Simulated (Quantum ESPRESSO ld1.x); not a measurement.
Np55+, configuration [Kr] 4d2 (the NIST ground configuration). Calculated with ld1.x of Quantum ESPRESSO 7.5: Dirac Kohn-Sham, LDA (Slater exchange, Perdew-Zunger correlation), spin-unpolarised, spherical densities, point nucleus; open shells are shared between the two j in proportion to 2j + 1.

Normalised radial functions P(r) = r R(r) (large component), r in bohr:

r           3d5/2    4p3/2    4d5/2
0.0007735  0.0000   0.0047   0.0000
0.0009755  0.0001   0.0071   0.0000
0.00124    0.0001   0.0111   0.0001
0.001576   0.0002   0.0171   0.0002
0.002004   0.0005   0.0263   0.0003
0.002527   0.0009   0.0397   0.0006
0.003213   0.0018   0.0604   0.0012
0.004084   0.0034   0.0909   0.0023
0.005192   0.0067   0.1354   0.0045
0.006548   0.0127   0.1960   0.0086
0.008324   0.0243   0.2822   0.0164
0.01058    0.0458   0.3961   0.0308
0.01345    0.0848   0.5380   0.0570
0.01697    0.1507   0.6938   0.1011
0.02157    0.2658   0.8507   0.1775
0.02742    0.4529   0.9574   0.3003
0.03485    0.7391   0.9428   0.4842
0.04395    1.1276   0.7364   0.7244
0.05588    1.6350   0.2726   1.0141
0.07103    2.1835  -0.3995   1.2698
0.0903     2.6342  -1.0652   1.3487
0.1139     2.8041  -1.3522   1.0887
0.1448     2.5711  -0.9404   0.3657
0.184      1.9490   0.1920  -0.7021
0.234      1.1656   1.4906  -1.6951
0.2951     0.5350   2.1337  -2.0894
0.3751     0.1657   1.8188  -1.7257
0.4768     0.0320   0.9732  -0.9492
0.6062     0.0034   0.3132  -0.3278
0.7644     0.0002   0.0590  -0.0686
0.9718     0.0000   0.0051  -0.0068

3d5/2: eigenvalue -6517.2 eV, 0 radial nodes, <r> = 0.136 bohr, 90 % of the charge inside 0.209 bohr. 4p3/2: eigenvalue -3533.8 eV, 2 radial nodes at r = 0.0620, 0.178 bohr, <r> = 0.309 bohr, 90 % of the charge inside 0.441 bohr. 4d5/2: eigenvalue -3237.2 eV, 1 radial node at r = 0.158 bohr, <r> = 0.302 bohr, 90 % of the charge inside 0.440 bohr.

The run behind this took 0.93 s of wall time on one thread (processor not recorded).
